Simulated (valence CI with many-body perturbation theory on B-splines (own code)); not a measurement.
## Db91+: electric-dipole lines

Method: configuration interaction combined with many-body perturbation theory (CI+MBPT): four valence electrons over a frozen Dirac-Fock core [Ne], a basis of 11 s, 11 p, 10 d, 8 f, 5 g, 2 h functions for each j, with the one-electron correlation potential Σ1 (screened to all orders), the two-electron term Σ2, the three-electron term Σ3, Breit, model QED; selected single and double excitations, second order for the rest, scaled by the run's own slope (own B-spline code, finite nucleus).

No measured spectrum was set against this ion. As an estimate, large intervals hold to a few tenths of a per cent, small ones and those within an open d or f shell to about a per cent. Among the levels kept, up to 690 cm⁻¹ of a level comes from second order outside the variational space, and about a tenth of that is noise between levels of different J, which matters for small intervals.

Lines 51 to 100 of 479 in falling wavelength, among levels below 559.57 Ry, chosen from the strongest by gf and those to the six lowest levels. Wavelengths and rates use the calculated energies. Electric multipoles are in the length gauge, E1 and E2 with the static RPA response of the core. Weak lines are less certain than strong ones. Lines between different terms over intervals too small for the method are left out, as are lines whose strength nearly cancels. The highest levels of a list are the least certain.

Levels are named by their leading jj configuration (3d3/2^4 stands for four electrons in 3d with j = 3/2), which in mixed levels can hold well under half, so a name can repeat and another be missing. Letters in brackets count levels of one name in rising energy.

```tsv
λ vac (Å)	Upper	Lower	A (s⁻¹)	S (a.u.)
16.46	(3s 3p1/2 3d5/2^2) J=3 [b]	(3s 3p1/2 3p3/2 3d5/2) J=3 [d]	7.04e+11	1.08e-02
16.45	(3s 3p3/2^2 3d5/2) J=1 [a]	(3s 3p3/2^3) J=2	1.21e+12	8.00e-03
16.42	(3s^2 3d5/2^2) J=4	(3s^2 3p3/2 3d5/2) J=3	3.01e+12	5.93e-02
16.41	(3s 3p3/2^2 3d5/2) J=3 [a]	(3s 3p3/2^3) J=2	6.93e+11	1.06e-02
16.40	(3s 3p1/2 3d5/2^2) J=3 [b]	(3s 3p1/2 3p3/2 3d5/2) J=2 [c]	9.88e+11	1.51e-02
16.40	(3s 3p1/2 3p3/2 3d5/2) J=2 [b]	(3s 3p1/2 3p3/2^2) J=2 [b]	5.85e+11	6.37e-03
16.39	(3s 3p1/2 3d3/2 3d5/2) J=4 [c]	(3s 3p1/2 3p3/2 3d3/2) J=3 [b]	6.72e+11	1.31e-02
16.37	(3s 3p1/2 3d3/2 3d5/2) J=1 [b]	(3s 3p1/2 3p3/2 3d3/2) J=1 [c]	9.22e+11	5.99e-03
16.34	(3p1/2^2 3d5/2^2) J=2	(3p1/2^2 3p3/2 3d5/2) J=1	6.70e+11	7.22e-03
16.30	(3s 3p1/2 3d5/2^2) J=2 [b]	(3s 3p1/2 3p3/2 3d5/2) J=1 [c]	6.15e+11	6.57e-03
16.26	(3p1/2^2 3d3/2 3d5/2) J=4	(3p1/2^2 3p3/2 3d3/2) J=3	1.21e+12	2.32e-02
16.26	(3s 3p1/2 3d3/2 3d5/2) J=2 [d]	(3s 3p1/2 3p3/2 3d3/2) J=1 [d]	9.57e+11	1.02e-02
16.26	(3s 3p1/2 3d5/2^2) J=4 [a]	(3s 3p1/2 3p3/2 3d5/2) J=3 [a]	2.34e+12	4.48e-02
16.26	(3p1/2^2 3d5/2^2) J=4	(3p1/2^2 3p3/2 3d5/2) J=3	1.59e+12	3.03e-02
16.25	(3s^2 3d3/2 3d5/2) J=3	(3s^2 3p3/2 3d3/2) J=2	1.96e+12	2.90e-02
16.24	(3s^2 3p3/2 3d5/2) J=2	(3s^2 3p3/2^2) J=2	1.38e+12	1.46e-02
16.24	(3s 3p1/2 3p3/2 3d5/2) J=3 [c]	(3s 3p1/2 3p3/2^2) J=2 [b]	4.25e+11	6.29e-03
16.21	(3s 3p1/2 3d5/2^2) J=2 [a]	(3s 3p1/2 3p3/2 3d5/2) J=1 [a]	6.07e+11	6.38e-03
16.19	(3s 3p1/2 3d5/2^2) J=5	(3s 3p1/2 3p3/2 3d5/2) J=4 [b]	1.38e+12	3.17e-02
16.17	(3p1/2^2 3d3/2 3d5/2) J=3	(3p1/2^2 3p3/2 3d3/2) J=2	7.85e+11	1.15e-02
16.17	(3s 3p1/2 3d3/2 3d5/2) J=3 [b]	(3s 3p1/2 3p3/2 3d3/2) J=2 [c]	8.87e+11	1.29e-02
16.14	(3s 3p3/2^2 3d5/2) J=1 [b]	(3s 3p3/2^3) J=1	2.46e+12	1.53e-02
16.12	(3s^2 3p1/2 3d5/2) J=2	(3s^2 3p1/2 3p3/2) J=2	2.66e+11	2.75e-03
16.10	(3s 3p1/2^2 3d5/2) J=2	(3s^2 3p1/2 3d3/2) J=2	2.69e+09	2.77e-05
16.09	(3p1/2^2 3p3/2 3d5/2) J=2	(3s 3p1/2 3p3/2 3d3/2) J=2 [b]	9.09e+11	9.35e-03
16.07	(3s 3p1/2 3d3/2 3d5/2) J=3 [d]	(3s 3p1/2 3p3/2 3d3/2) J=2 [e]	1.08e+12	1.54e-02
16.07	(3s^2 3d5/2^2) J=2	(3s^2 3p3/2 3d5/2) J=3	5.80e+11	5.94e-03
16.07	(3s 3p1/2 3p3/2 3d5/2) J=3 [b]	(3s 3p1/2 3p3/2^2) J=3	1.45e+12	2.08e-02
16.04	(3s 3p1/2 3p3/2 3d5/2) J=2 [a]	(3s 3p1/2 3p3/2^2) J=2 [a]	1.35e+12	1.37e-02
16.03	(3s 3p1/2 3d3/2 3d5/2) J=3 [c]	(3s 3p1/2 3p3/2 3d3/2) J=2 [d]	1.99e+12	2.84e-02
16.03	(3s^2 3p1/2 3d5/2) J=3	(3s^2 3p1/2 3p3/2) J=2	1.90e+12	2.70e-02
16.02	(3s 3p1/2 3d3/2 3d5/2) J=4 [a]	(3s 3p1/2 3p3/2 3d3/2) J=3 [a]	7.95e+11	1.45e-02
16.01	(3s 3p1/2^2 3d5/2) J=2	(3s 3p1/2^2 3p3/2) J=1	1.28e+12	1.30e-02
15.99	(3s 3p1/2 3d5/2^2) J=4 [b]	(3s 3p1/2 3p3/2 3d5/2) J=4 [c]	7.87e+11	1.43e-02
15.97	(3p1/2^2 3d3/2 3d5/2) J=2	(3p1/2^2 3p3/2 3d3/2) J=1	9.49e+11	9.55e-03
15.97	(3s 3p1/2 3d5/2^2) J=1 [b]	(3s 3p1/2 3p3/2 3d5/2) J=2 [d]	1.43e+12	8.63e-03
15.97	(3s^2 3d3/2 3d5/2) J=2	(3s^2 3p3/2 3d3/2) J=2	8.20e+11	8.25e-03
15.93	(3s 3p1/2 3p3/2 3d5/2) J=2 [d]	(3s 3p1/2 3p3/2^2) J=1 [b]	2.40e+12	2.39e-02
15.92	(3s 3p1/2 3d3/2 3d5/2) J=2 [b]	(3s 3p1/2 3p3/2 3d3/2) J=2 [c]	9.73e+11	9.69e-03
15.92	(3s 3p1/2 3d5/2^2) J=4 [b]	(3s 3p1/2 3p3/2 3d5/2) J=3 [c]	4.07e+11	7.29e-03
15.92	(3s^2 3p3/2 3d5/2) J=1	(3s^2 3p3/2^2) J=0	2.15e+12	1.29e-02
15.92	(3s 3p1/2 3p3/2 3d5/2) J=4 [b]	(3s 3p1/2 3p3/2^2) J=3	1.18e+12	2.12e-02
15.90	(3s^2 3d3/2 3d5/2) J=2	(3s^2 3p3/2 3d3/2) J=1	1.50e+12	1.49e-02
15.88	(3s 3p3/2^2 3d5/2) J=2 [a]	(3s 3p3/2^3) J=2	2.76e+12	2.73e-02
15.87	(3p1/2^2 3p3/2 3d5/2) J=1	(3p1/2^2 3p3/2^2) J=0	1.39e+12	8.22e-03
15.87	(3s 3p1/2 3d5/2^2) J=3 [b]	(3s 3p1/2 3p3/2 3d5/2) J=3 [c]	5.05e+11	6.97e-03
15.86	(3s 3p1/2 3d3/2 3d5/2) J=2 [c]	(3s 3p1/2 3p3/2 3d3/2) J=1 [c]	5.99e+11	5.90e-03
15.86	(3s^2 3p1/2 3d5/2) J=2	(3s^2 3p1/2 3p3/2) J=1	2.03e+12	2.00e-02
15.86	(3s 3p1/2 3d3/2 3d5/2) J=2 [a]	(3s 3p1/2 3p3/2 3d3/2) J=1 [a]	1.10e+12	1.08e-02
15.86	(3s 3p3/2^2 3d5/2) J=3 [b]	(3s 3p3/2^3) J=2	5.92e+11	8.16e-03
```

The calculation behind this needed 2.1 min (wall time) on one thread of Arm Neoverse V1. The host was shared with other jobs.
